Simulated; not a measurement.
Starting geometry of a relaxation: ReO2Cl3, start shape: trigonal bipyramidal, trans Cl/Cl.

```xyz
6

Re    -0.0956     0.0000     0.0000
Cl    -0.0956     0.0000     2.5146
Cl    -0.0956     0.0000    -2.5146
Cl     2.4190     0.0000     0.0000
O     -1.0661     1.6811     0.0000
O     -1.0661    -1.6811     0.0000
```
Charge 0, spin multiplicity 1.

Calculation: PBE0-D3(BJ)/def2-TZVP with def2 ECPs, restricted as run.

After 9 energy evaluations the energy has fallen by 102.4 kcal/mol and the intended bonds are there, in a shape that is distorted trigonal bipyramidal, trans Cl/Cl. The end point (C2v): minimum.

Final geometry:
Bonds (Å): Re1–Cl2 2.290, Re1–Cl3 2.290, Re1–Cl4 2.310, Re1–O5 1.676, Re1–O6 1.676; angles (°): Cl2–Re1–Cl3 163.9, Cl2–Re1–Cl4 82.0, Cl2–Re1–O5 94.6, Cl2–Re1–O6 94.6, Cl3–Re1–Cl4 82.0, Cl3–Re1–O5 94.6, Cl3–Re1–O6 94.6, Cl4–Re1–O5 124.9, Cl4–Re1–O6 124.9, O5–Re1–O6 110.3.

Spin–orbit coupling is left out, which matters for heavy atoms. Bonds are judged by distance (1.2 times the sum of covalent radii, 1.32 for bridging hydrogen, 1.5 where pieces are held stiffly; atoms across a flat four-ring of two O, N, S or halogen bridges, and doubly bridged s-block atoms, are not joined).
